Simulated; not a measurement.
C23⁺, 23 atoms. Hardware: 2 threads of AMD EPYC 7R13 on a shared host and a share (18 GiB) of an NVIDIA H100 80GB HBM3.

Correlated methods freeze 23 core orbitals. Single mean-field runs in def2-TZVP are fitted with def2-universal-jkfit.

How many basis functions does each of these runs have, and roughly what does it cost? MP2/def2-SVP, charge 1 doublet, energy, from earlier orbitals; PBE-D4/def2-SVP, charge 1 doublet, relaxation, 11 steps; PBE0-D4/def2-SVP, charge 1 doublet, energy with a search over starts; RPA@PBE/def2-SVP, charge 1 doublet, energy, from earlier orbitals; B97M-V/def2-TZVP, charge 1 doublet, energy, from earlier orbitals; PBE-D4/def2-TZVP, charge 1 doublet, energy and forces, from earlier orbitals; r2SCAN-D4/def2-TZVP, charge 1 doublet, energy, from earlier orbitals; PBE0-D4/def2-TZVP, charge 1 doublet, energy, from earlier orbitals; PBE-D4/def2-SVP, charge 1 doublet, energy, from earlier orbitals; PBE0-D4/def2-SVP, charge 1 doublet, energy, from earlier orbitals.

Other jobs shared the machine, so times can vary by a factor of up to 3.

| run | functions | fitting or Cholesky vectors | wall time | peak host memory (GiB) |
| --- | --- | --- | --- | --- |
| MP2/def2-SVP, charge 1 doublet, energy, from earlier orbitals | 322 | 3342 | 17 s | 0.9 |
| PBE-D4/def2-SVP, charge 1 doublet, energy, from earlier orbitals | 322 | 3634 | 29 s | 1.2 |
| RPA@PBE/def2-SVP, charge 1 doublet, energy, from earlier orbitals | 322 | 3342 | 30 s | 1.4 |
| PBE0-D4/def2-SVP, charge 1 doublet, energy, from earlier orbitals | 322 | 3342 | 33 s | 0.99 |
| r2SCAN-D4/def2-TZVP, charge 1 doublet, energy, from earlier orbitals | 713 | 1725 | 39 s | 1.5 |
| PBE0-D4/def2-TZVP, charge 1 doublet, energy, from earlier orbitals | 713 | 1725 | 44 s | 1.3 |
| B97M-V/def2-TZVP, charge 1 doublet, energy, from earlier orbitals | 713 | 1725 | 50 s | 1.7 |
| PBE-D4/def2-TZVP, charge 1 doublet, energy and forces, from earlier orbitals | 713 | 1725 | 1.7 min | 1.3 |
| PBE-D4/def2-SVP, charge 1 doublet, relaxation, 11 steps | 322 | 3634 | 3 min | 1.2 |
| PBE0-D4/def2-SVP, charge 1 doublet, energy with a search over starts | 322 | 3342 | 4.4 min | 1 |
